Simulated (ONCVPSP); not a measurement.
PBE ONCV dataset for Pm (Z = 61), scalar-relativistic all-electron reference.

| Item | Value |
| --- | --- |
| Element | Pm |
| Generator | ONCVPSP 4.0.1 |
| Type | optimised norm-conserving Vanderbilt (ONCV) |
| Functional | PBE |
| Relativity | scalar-relativistic |
| Frozen core | [Kr] 4d10 |
| Valence charge | 15 |
| Reference configuration | 4f4.5 5s2 5p6 5d0.5 6s2 |
| Partial waves | 5s+6s: rc 2.10 bohr, ncon 4, nbas 8, qcut 6.8 1/bohr, 3 projectors, debl 2 Ha; 5p: rc 2.55 bohr, ncon 4, nbas 7, qcut 5.7 1/bohr, 1 projector; 5d: rc 0.75 bohr, ncon 4, nbas 8, qcut 10.8 1/bohr, 2 projectors, debl 1.8 Ha; 4f: rc 1.35 bohr, ncon 4, nbas 8, qcut 13.6 1/bohr, 2 projectors, debl 0.4 Ha |
| Local potential | polynomial inside 0.55 bohr (lpopt 5, dvloc0 0 Ha) |
| Core correction | Teter function, fcfact 4.5, rcfact 1.45 |

Q: Does the generator finish with these settings?

A: No. ONCVPSP 4.0.1 stopped with "oncvpsp: lschvkbb ERROR 3 2 100": the bound-state solver with the separable projectors failed. The 5d radius of 0.75 bohr lies inside the outermost node of the all-electron wave at 0.85 bohr.

Time and hardware: the ONCVPSP run behind this lasted 1.9 s of wall time on one thread (processor not recorded).
